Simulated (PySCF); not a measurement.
Dipole moment (D) of eight silicon and germanium compounds: PBE beside M06-2X, computed with PySCF for isolated molecules in the bases named; differences from unrounded values. The eight are the first of their class met in an unordered collection, after screening for sound electronic states; none was chosen by its value, except that the dipole had to exceed 0.05 D. Each molecule has one DFT geometry for both levels.

| molecule | basis | M06-2X |
|---|---|---|
| Ge(H)3(OAc) (C₂H₆GeO₂), SMILES CC(=O)[O][GeH3] | def2-TZVP | 1.63 |
| CH8O2Si3, SMILES C[Si@H]1O[SiH2][Si@@H]1O | def2-TZVP | 0.87 |
| Si(Cl)2(H)(SeH) (Cl₂H₂SeSi), SMILES Cl[SiH](Cl)[SeH] | def2-TZVP | 1.50 |
| H4Se2Si, SMILES [SeH][SiH2][SeH] | def2-TZVPD | 0.11 |
| C2H8FNSi2, SMILES F[C@H]([SiH3])/N=C\[SiH3] | def2-TZVP | 0.67 |
| C₄H₁₀Si₂, SMILES C#C[SiH2][SiH2]CC | def2-TZVP | 1.06 |
| cyclobutylmethylsilane (C5H12Si), SMILES [SiH3]CC1CCC1 | def2-TZVP | 0.76 |
| B(Me)(SiH3)2 (CH₉BSi₂), SMILES CB([SiH3])[SiH3] | def2-TZVP | 1.22 |

Q: Estimate the PBE values and say how PBE differs from M06-2X over the set. (The exact figures need the calculation; the answer reports its results.)

A: 
| molecule | PBE | difference |
|---|---|---|
| Ge(H)3(OAc) (C₂H₆GeO₂), SMILES CC(=O)[O][GeH3] | 1.56 | -0.06 |
| CH8O2Si3, SMILES C[Si@H]1O[SiH2][Si@@H]1O | 0.95 | 0.08 |
| Si(Cl)2(H)(SeH) (Cl₂H₂SeSi), SMILES Cl[SiH](Cl)[SeH] | 1.29 | -0.20 |
| H4Se2Si, SMILES [SeH][SiH2][SeH] | 0.06 | -0.05 |
| C2H8FNSi2, SMILES F[C@H]([SiH3])/N=C\[SiH3] | 0.78 | 0.11 |
| C₄H₁₀Si₂, SMILES C#C[SiH2][SiH2]CC | 1.21 | 0.15 |
| cyclobutylmethylsilane (C5H12Si), SMILES [SiH3]CC1CCC1 | 0.90 | 0.13 |
| B(Me)(SiH3)2 (CH₉BSi₂), SMILES CB([SiH3])[SiH3] | 1.33 | 0.10 |
PBE lies below M06-2X in 3 and above it in 5 of the eight; the mean signed difference is 0.03 and the largest -0.20 D.
